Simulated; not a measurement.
All-electron atom: Sg3.25+ in [Rn] 5f14 6d1.25 7p1.5 (fractional occupations, a model configuration). All-electron calculation, Dirac Kohn-Sham, LDA (Slater exchange, Perdew-Wang correlation), spin-unpolarised, spherical densities, finite nucleus; open shells are shared between the two j in proportion to 2j + 1; Fermi nuclear charge, rms radius 5.97 fm (estimated from 0.836 A^(1/3) + 0.57 fm). Program: a radial shooting solver on a logarithmic mesh with Libxc functionals. Some entries of the table are withheld. Estimate them.

orbital,occ.,eigenvalue (hartree),<1/r> (bohr^-1)
1s1/2,2,-6064.990,162.4
2s1/2,2,-1201.239,42.67
2p1/2,2,-1167.380,42.96
2p3/2,4,-874.7753,26.91
3s1/2,2,-317.4980,15.17
3p1/2,2,-301.2362,15.16
3p3/2,4,-231.3950,10.88
3d3/2,4,(1),10.78
3d5/2,6,(2),10.07
4s1/2,2,-88.50281,6.493
4p1/2,2,-80.71683,6.404
4p3/2,4,-61.26146,4.939
4d3/2,4,-49.02353,4.773
4d5/2,6,-45.70636,4.520
4f5/2,6,-29.57811,4.297
4f7/2,8,-28.62594,4.203
5s1/2,2,-22.49540,2.984
5p1/2,2,-19.13315,2.878
5p3/2,4,-13.79738,2.307
5d3/2,4,-8.88335,2.094
5d5/2,6,-8.10849,1.988
6s1/2,2,-4.66817,1.272
6p1/2,2,-3.56883,1.158
6p3/2,4,-2.61222,0.9230
5f5/2,6,(3),1.547
5f7/2,8,(4),1.504
6d3/2,0.5,(5),0.6922
6d5/2,0.75,(6),0.6557
7p1/2,0.5,-1.03451,0.4577
7p3/2,1,-0.87063,0.3916

Answer. 
(1) 3d3/2 eigenvalue (hartree): -205.7663
(2) 3d5/2 eigenvalue (hartree): -193.0226
(3) 5f5/2 eigenvalue (hartree): -2.51398
(4) 5f7/2 eigenvalue (hartree): -2.37662
(5) 6d3/2 eigenvalue (hartree): -1.38254
(6) 6d5/2 eigenvalue (hartree): -1.30319

Time and hardware: the calculation behind this took 0.28 s (wall time) on one thread (processor not recorded).
